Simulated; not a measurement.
The numbers below are computed, except where a source is named.
Species: Li+. Configuration: [He]. Level of theory: Dirac Kohn-Sham, LDA (Slater exchange, Perdew-Wang correlation), spin-unpolarised, spherical densities, finite nucleus; Fermi nuclear charge, rms radius 2.444 fm (a radial shooting solver on a logarithmic mesh with Libxc functionals).

Unscreened Slater integrals over Kohn-Sham orbitals (eV). Large and small components are both included. Empty in this configuration: 2s1/2.

integral,value
"F0(1s1/2,1s1/2)",44.138
"F0(1s1/2,2s1/2)",10.653
"G0(1s1/2,2s1/2)",0.79771
"F0(2s1/2,2s1/2)",7.5188

The run behind this took 0.03 s (wall time) on one thread (processor not recorded).
